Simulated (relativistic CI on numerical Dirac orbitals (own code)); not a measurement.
## What each ingredient does to the levels of Ra XXII

Base calculation: Dirac-Coulomb-Breit CI, separate exchange-only KLI orbitals for each configuration, a model potential for QED, unscaled Slater integrals.

Configurations in the expansion (outside the closed core [Kr] 4d10): 4f¹⁴5s²5p⁵, 4f¹⁴5s5p⁶, 4f¹⁴5s²5p⁴5d, 4f¹⁴5s5p⁵5d, 4f¹⁴5s²5p⁴5f, 4f¹³5s²5p⁶, 4f¹⁴5s5p⁵5f, 4f¹⁴5s²5p⁴5g, 4f¹⁴5s²5p⁴6s, 4f¹⁴5p⁶5d, 4f¹⁴5s5p⁴5d², 4f¹⁴5s5p⁵5g, 4f¹⁴5s²5p³5d5f, 4f¹⁴5s²5p⁴6p, 4f¹³5s²5p⁵5d, 4f¹⁴5p⁶6s, 4f¹⁴5p⁶5f, 4f¹⁴5s5p⁵6s, 4f¹⁴5s²5p⁴6d, 4f¹⁴5s5p⁴5d6s, 4f¹⁴5s²5p³5f6s, 4f¹⁴5s5p⁵6p, 4f¹⁴5s²5p³5d², 4f¹⁴5s²5p²5d³, 4f¹⁴5s5p³5d³, 4f¹⁴5s²5p²5d²5f, 4f¹⁴5s5p³5d²5f, 4f¹⁴5p⁵5d², 4f¹⁴5p⁴5d³, 4f¹⁴5p⁴5d²5f, 4f¹³5p⁶5d², 4f¹⁴5s²5p³5d6s, 4f¹⁴5s²5p²5d²6s, 4f¹⁴5s5p³5d²6s, 4f¹⁴5s²5p²5d5f6s, 4f¹⁴5s5p³5d5f6s, 4f¹⁴5s²5p³6s², 4f¹⁴5s²5p²5d6s², 4f¹⁴5s5p³5d6s², 4f¹⁴5s²5p²5f6s², 4f¹⁴5s5p³5f6s². Double excitations out of closed p, d and f shells are left out; levels of such configurations are missing from the list, as are those of other unlisted configurations, and high levels can miss mixing partners. These lack a partner that the ground configuration has and come out too high: 4f¹⁴5s²5p⁴5g, 4f¹⁴5s5p⁵5g, 4f¹⁴5s²5p⁴6p, 4f¹³5s²5p⁵5d, 4f¹⁴5s²5p⁴6d.

The lowest level and the first level of each name with at least 55 % of one term (blank where a level has no safe partner in the second run):

```json
{"Level": "4f¹⁴5s²5p⁵ ²P°3/2", "Base (cm⁻¹)": "0", "Shift (cm⁻¹)": "0"}
{"Level": "4f¹⁴5s²5p⁵ ²P°1/2", "Base (cm⁻¹)": "380102", "Shift (cm⁻¹)": "+3360"}
{"Level": "4f¹⁴5s²5p⁴5d ²D3/2", "Base (cm⁻¹)": "746728", "Shift (cm⁻¹)": "+2051"}
{"Level": "4f¹⁴5s²5p⁴5d ⁴F9/2", "Base (cm⁻¹)": "763262", "Shift (cm⁻¹)": "+219"}
{"Level": "4f¹⁴5s5p⁶ ²S1/2", "Base (cm⁻¹)": "896842", "Shift (cm⁻¹)": "+13065"}
{"Level": "4f¹⁴5s²5p⁴5d ⁴D1/2", "Base (cm⁻¹)": "1045322", "Shift (cm⁻¹)": "+3065"}
{"Level": "4f¹⁴5s²5p⁴5d ²G7/2", "Base (cm⁻¹)": "1091698", "Shift (cm⁻¹)": "+5274"}
{"Level": "4f¹⁴5s²5p⁴5d ²G9/2", "Base (cm⁻¹)": "1154144", "Shift (cm⁻¹)": "+4519"}
{"Level": "4f¹³5s²5p⁶ ²F°7/2", "Base (cm⁻¹)": "1397311", "Shift (cm⁻¹)": "-23343"}
{"Level": "4f¹³5s²5p⁶ ²F°5/2", "Base (cm⁻¹)": "1463179", "Shift (cm⁻¹)": "-23173"}
```

At this charge energies of transitions that change n are usually good to better than 1 %, and those within a shell (Δn = 0) to a few per cent.

Q: One thing was changed in a second run, which moved the levels as shown. Which?
A. P86 correlation estimate
B. QED terms removed
C. configuration mixing switched off
D. Breit term removed

A: C. Configuration mixing switched off. Without mixing, levels that were pushed by configurations of the same parity and J return to their single-configuration places.

LS names give the leading component of a level, which can be under half, so a name can repeat, a term be missing and a line seem to break the LS rules.

Two timed runs behind this took 35 s of wall time each, on one thread of Intel Xeon Platinum 8259CL (Skylake/Cascade Lake). The hosts were shared with other jobs.
